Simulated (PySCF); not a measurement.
Np⁹⁰⁺: ionisation energy

Np⁹⁰⁺ [He] 2s1 (2S) → Np⁹¹⁺ 1s2 (1S), as a difference of total energies. Calculation: PySCF 2.14, in an uncontracted even-tempered set (18 s from 82 bohr⁻², ratio 2.2; 8 p from 120 bohr⁻², ratio 2.4; 5 d from 370 bohr⁻², ratio 2.4; 5 f from 560 bohr⁻², ratio 2.4; 4 g from 840 bohr⁻², ratio 2.4); scalar relativity by spin-free X2C-1e. Correlated levels: nothing frozen; virtual orbitals above 40 to 60 times the deepest correlated orbital energy dropped. The calculations carry no spin-orbit coupling.

```csv
method,ionisation energy (eV),difference from reference (eV)
UHF,33783.0,+60.8
LDA,33762.9,+40.7
PBE,33796.4,+74.2
PBE0,33793.1,+70.9
r2SCAN,33779.3,+57.1
B3LYP,33791.6,+69.4
B97-3,33787.0,+64.8
MP2 (all electrons),33783.3,+61.1
SCS-MP2 (all electrons),33783.3,+61.1
```

Reference: 33722.2 ± 0.7 eV (theoretical estimate listed by NIST; NIST Atomic Spectra Database, ionization energies).

For this ion Breit and QED terms and the two-electron picture change, all absent here, outweigh the differences among the correlated methods.
